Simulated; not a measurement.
The tin ion Sn4+, 46 electrons, occupied as [Ar] 3d10 4s2 4p5 4d10 5p1 (not the ground configuration). Method: scalar-relativistic Kohn-Sham, HCTH/407, spin-polarised, spherical densities, point nucleus; open shells are filled with parallel spins first (spin-orbit coupling, left out, can overturn this in heavy ions); computed with a radial shooting solver on a logarithmic mesh with Libxc functionals.

X-ray form factor f0, the Fourier transform of the density (f0(0) = 46):

sin(theta)/lambda (1/angstrom),f0 (electrons)
0.05,45.525
0.1,44.187
0.15,42.209
0.2,39.846
0.25,37.319
0.3,34.785
0.4,30.075
0.5,26.157
0.6,23.121
0.8,19.086
1,16.383
1.25,13.497
1.5,10.926
2,7.366

Cost: the run behind this took 0.29 s of wall time on one thread (processor not recorded).
